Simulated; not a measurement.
Reactions of `[OH][Mg][Cl]`.

Program: an electronic-structure code. Geometries: PBE0-D4/def2-TZVP. ΔE: electronic, gas phase. CCSD(T)/CBS is the MP2 limit (def2-TZVPP, def2-QZVPP) plus CCSD(T) − MP2 in def2-TZVPP, frozen cores. This one scheme is used for every species. Functionals use def2-TZVPP. def2 core potentials past Kr. For Ga, Mg, Se, Sn outer-core shells are correlated without core-valence functions, which leaves a few kJ/mol of doubt a bond. Scalar relativity is left out up to krypton. Each species was taken in one conformer, which may not be the lowest.

```csv
reaction,ωB97X-V (eV),MP2/CBS(def2) (eV)
`[OH][Mg][Cl]` + `[SH][SnH2][SeH]` → `[OH][Mg][SH]` + `[Cl][SnH2][SeH]`,0.37,0.40
`[OH][Mg][Cl]` + `N[SiH]1[SiH2]S1` → `[NH2][Mg][Cl]` + `O[SiH]1[SiH2]S1`,0.23,0.27
`[OH][Mg][Cl]` + `[SiH3]N[SiH3]` → `[OH][Mg][N]([SiH3])[SiH3]` + HCl,1.16,1.05
`[OH][Mg][Cl]` + `CS[CH2][ZnH]` → `C[S][Mg][OH]` + `Cl[CH2][ZnH]`,1.15,1.22
`[OH][Mg][Cl]` + `CC[Si]O` → `C[CH2][Mg][Cl]` + `O[Si]O`,-0.21,-0.19
`[OH][Mg][Cl]` + H₂S → `[SH][Mg][Cl]` + H₂O,-0.12,-0.12
`[OH][Mg][Cl]` + `[OH][Ga]([Cl])[O][SiH3]` → `[SiH3][O][Mg][Cl]` + `[OH][Ga]([OH])[Cl]`,-0.21,-0.23
`[OH][Mg][Cl]` + `CO[Si](Cl)(Cl)N(C)C` → `C[N](C)[Mg][OH]` + `CO[Si](Cl)(Cl)Cl`,1.47,1.40
`[OH][Mg][Cl]` + `CC[SiH2]C#N` → `C[CH2][Mg][OH]` + `N#C[SiH2]Cl`,1.54,1.47
`[OH][Mg][Cl]` + NH₃ → `[NH2][Mg][OH]` + HCl,1.54,1.52
```

(1) Give the CCSD(T)/CBS values in the same order. (Best estimate.)

Largest T1 diagnostic: 0.015, for `O[Si]O`.

Results:

(1) The calculation gave: 0.38, 0.24, 1.04, 1.16, -0.21, -0.14, -0.24, 1.42, 1.47, 1.51 eV.

Wall-clock times of runs on species here (2 to 17 atoms): PBE0-D4/def2-TZVPP single point (30 runs), 0.2 to 13 s each on 2 to 4 threads, plus one NVIDIA H100 GPU for one of the runs; PBE0-D4/def2-TZVP vibrational analysis (28 runs), 0.8 s to 11 min each on 2 to 4 threads. They ran on various AMD EPYC, Arm Neoverse and Intel Xeon processors (where recorded). Some hosts and some GPUs were shared, so the times are rough. The program was a development build.
